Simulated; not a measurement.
Fractional charge and spin in the 6s shell of polonium: the spin-up occupation runs from 0 to 1 and the spin-down occupation from 0 to 1; the fullest corner is Po3+, [Xe] 4f14 5d10 6p(up 0.5, down 0.5) 6s(up 1, down 1). Method: scalar-relativistic Kohn-Sham, r2SCAN, spin-polarised, spherical densities, finite nucleus; meta-GGA in the generalised Kohn-Sham scheme; Fermi nuclear charge, rms radius of each element as measured or else 0.836 A^(1/3) + 0.57 fm; computed with a radial shooting solver on a logarithmic mesh with Libxc functionals. Energy (eV) above the fullest corner. The planes named below are the two flat planes that join the four corners, with an edge along up + down = one added electron.

down \ up        0    0.25     0.5    0.75       1
0          109.789  93.599  78.055  63.155  48.883
0.25        93.599  78.182  63.401  49.256  35.734
0.5         78.055  63.401  49.373  35.977  23.201
0.75        63.155  49.256  35.977  23.327  11.294
1           48.883  35.734  23.201  11.294   0.000

Corners above the fullest one (they belong to Po4+ and the next ion): (up 1, down 0) 48.883 eV, (up 0, down 1) 48.883 eV, (up 0, down 0) 109.79 eV. With half an added electron in each spin the energy lies 0.491 eV from the planes, and with half an added electron in spin up alone -1.281 eV. The planes are only a guide here: the flat-plane condition holds for ground states with one frontier orbital, while this shell lies below other occupied shells, so the corners above the fullest one are inner-hole states and not the ground states of those ions.

Run times: 15 timed runs behind this took 0.33 to 0.36 s of wall time each (median 0.35 s), on one thread (processor not recorded).
